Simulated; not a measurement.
Results of a calculation; reference values are marked as such.
Species: the potassium ion K3+. Configuration: [Ne] 3s2 3p3.5 3d0.5 (fractional occupations, a model configuration). Level of theory: scalar-relativistic Kohn-Sham, r2SCAN, spin-polarised, spherical densities, finite nucleus; open shells are filled with parallel spins first; meta-GGA in the generalised Kohn-Sham scheme; Fermi nuclear charge, rms radius 3.4349 fm (a radial shooting solver on a logarithmic mesh with Libxc functionals).

Unscreened Slater integrals over Kohn-Sham orbitals (hartree). They are taken over the spin-up orbitals. Empty in this configuration: 4s.

\begin{tabular}{lr}
integral & value \\ \hline
F0(3d,3d) & 0.60518 \\
F2(3d,3d) & 0.29546 \\
F4(3d,3d) & 0.18729 \\
F0(3d,3p) & 0.64818 \\
F2(3d,3p) & 0.31911 \\
G1(3d,3p) & 0.39896 \\
G3(3d,3p) & 0.24409 \\
F0(3d,3s) & 0.66756 \\
G2(3d,3s) & 0.30650 \\
F0(3d,2p) & 0.81711 \\
F2(3d,2p) & 0.13495 \\
G1(3d,2p) & 0.088680 \\
G3(3d,2p) & 0.049936 \\
F0(3d,4s) & 0.36774 \\
G2(3d,4s) & 0.053239 \\
F0(3p,3p) & 0.70304 \\
F2(3p,3p) & 0.35891 \\
F0(3p,3s) & 0.72621 \\
G1(3p,3s) & 0.48740 \\
F0(3p,2p) & 0.94870 \\
F2(3p,2p) & 0.17972 \\
G0(3p,2p) & 0.072051 \\
G2(3p,2p) & 0.073435 \\
F0(3p,4s) & 0.37716 \\
G1(3p,4s) & 0.033692 \\
F0(3s,3s) & 0.75215 \\
F0(3s,2p) & 0.99445 \\
G1(3s,2p) & 0.079601 \\
F0(3s,4s) & 0.38075 \\
G0(3s,4s) & 0.023941 \\
F0(2p,2p) & 2.6229 \\
F2(2p,2p) & 1.2243 \\
F0(2p,4s) & 0.42161 \\
G1(2p,4s) & 0.014052 \\
F0(4s,4s) & 0.30054 \\
\end{tabular}

Derived for the open shells (J is the average intra-shell exchange parameter used in DFT+U). 3p: J = F2/5 = 0.07178 hartree. 3d: Racah B = F2/49 - 5 F4/441 = 0.003906 hartree, C = 35 F4/441 = 0.01486 hartree, C/B = 3.81, F4/F2 = 0.634, J = (F2 + F4)/14 = 0.03448 hartree.

Cost: the calculation behind this took 0.13 s of wall time on one thread (processor not recorded).
